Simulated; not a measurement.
Neutral livermorium inside a hard spherical wall (all orbitals vanish at R), configuration held at [Rn] 5f14 6d10 7s2 7p4 and not refilled when levels cross. All-electron calculation, scalar-relativistic Kohn-Sham, PBE, spin-polarised, spherical densities, finite nucleus; open shells are filled with parallel spins first (spin-orbit coupling, left out, can overturn this in heavy ions); Fermi nuclear charge, rms radius 6.12 fm (estimated from 0.836 A^(1/3) + 0.57 fm). Program: a radial shooting solver on a logarithmic mesh with Libxc functionals. Eigenvalues in eV for spin up, with the zero of energy where the potential of the charges vanishes at infinity; a dash marks a level that is unbound or too diffuse for the functional's potential to be trusted. A positive occupied level is held by the wall or, in an anion where self-interaction has pushed it up, behind a barrier. The pressure on the wall is -dE/dV.

| R (bohr) | E (hartree) | kinetic (hartree) | e(6p) | e(6d) | e(7s) | e(7p) | e(7d, empty) | e(6f, empty) | pressure (GPa) |
|---|---|---|---|---|---|---|---|---|---|
| free | -51645.1939 | 70715.077 | -94.338 | -26.434 | -21.753 | -5.651 | - | - | 0 |
| 15 | -51645.1939 | 70715.077 | -94.338 | -26.434 | -21.753 | -5.651 | 0.774 | 2.263 | < 0.0001 |
| 10 | -51645.1934 | 70715.082 | -94.301 | -26.397 | -21.719 | -5.622 | 1.534 | 4.282 | 0.0133 |
| 8 | -51645.1886 | 70715.121 | -94.076 | -26.177 | -21.516 | -5.441 | 2.639 | 6.185 | 0.232 |
| 6 | -51645.1350 | 70715.446 | -92.803 | -24.947 | -20.429 | -4.316 | 6.093 | 9.983 | 4.65 |
| 4 | -51644.4086 | 70718.994 | -86.254 | -18.881 | -14.995 | 3.621 | 22.854 | 21.472 | 165 |
| 3.5 | -51643.5215 | 70723.153 | -81.504 | -14.583 | -10.625 | 10.757 | 35.781 | 28.696 | 507 |
| 3 | -51641.3018 | 70733.212 | -72.912 | -6.635 | -1.468 | 25.616 | 60.167 | 41.380 | 1810 |
| 2.5 | -51635.0009 | 70760.058 | -56.463 | 9.928 | 20.656 | 60.307 | 110.81 | 66.628 | 7860 |
| 2 | -51614.0972 | 70841.339 | -21.916 | 50.279 | 83.852 | 152.28 | 229.62 | 125.45 | 43900 |

Timing: 10 timed runs behind this took 0.45 to 0.51 s of wall time each (median 0.47 s), on one thread (processor not recorded).
